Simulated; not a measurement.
Cn I, 112 electrons, occupied as [Rn] 5f14 6d9.5 7s2 7d0.5 (fractional occupations, a model configuration).

Calculated with a radial shooting solver on a logarithmic mesh with Libxc functionals: scalar-relativistic Kohn-Sham, PW91, spin-unpolarised, spherical densities, point nucleus.

Energy parts (hartree):
part                        energy
total                  -47073.0105
kinetic                 63578.1851
electron-nucleus      -126675.7134
Hartree                 16712.3646
exchange-correlation     -687.8468

Orbitals (lengths in bohr, moments of r in powers of bohr; r(90%) holds 90 % of the orbital's charge):
orbital,occ.,eigenvalue (hartree),r(90%),<r^4>,<r^2>,<r>
1s,2,-7122.576,0.0186,6.051e-08,0.0001383,0.009712
2s,2,-1450.645,0.0648,7.371e-06,0.002015,0.04088
2p,6,-1079.919,0.0685,9.217e-06,0.002131,0.04156
3s,2,-388.3494,0.158,0.0002642,0.01317,0.1070
3p,6,-289.7053,0.176,0.0004017,0.01601,0.1173
3d,10,-231.7886,0.167,0.0003247,0.01369,0.1083
4s,2,-110.7985,0.327,0.004945,0.05892,0.2284
4p,6,-78.98917,0.371,0.008213,0.07544,0.2578
4d,10,-56.95736,0.392,0.01001,0.08142,0.2663
4f,14,-36.49938,0.384,0.009103,0.07363,0.2528
5s,2,-28.70300,0.634,0.07165,0.2274,0.4510
5p,6,-18.15682,0.742,0.1339,0.3088,0.5247
5d,10,-10.14602,0.852,0.2304,0.3970,0.5922
5f,14,-2.82466,1.07,0.5741,0.5854,0.7095
6s,2,-5.21660,1.30,1.256,0.9468,0.9220
6p,6,-2.40520,1.66,3.367,1.520,1.165
6d,9.5,-0.44296,2.60,20.87,3.424,1.714
7s,2,-0.47513,3.45,62.54,6.329,2.365
7d,0.5,-0.01634,21.6,89280,240.9,14.59

The highest occupied level is 7d at -0.445 eV. Summed over all electrons, <r^2> = 193.8 bohr^2, which gives a Langevin (diamagnetic) susceptibility term of -153 x 10^-6 cm^3/mol.

The run behind this took 0.34 s (wall time) on one thread (processor not recorded).
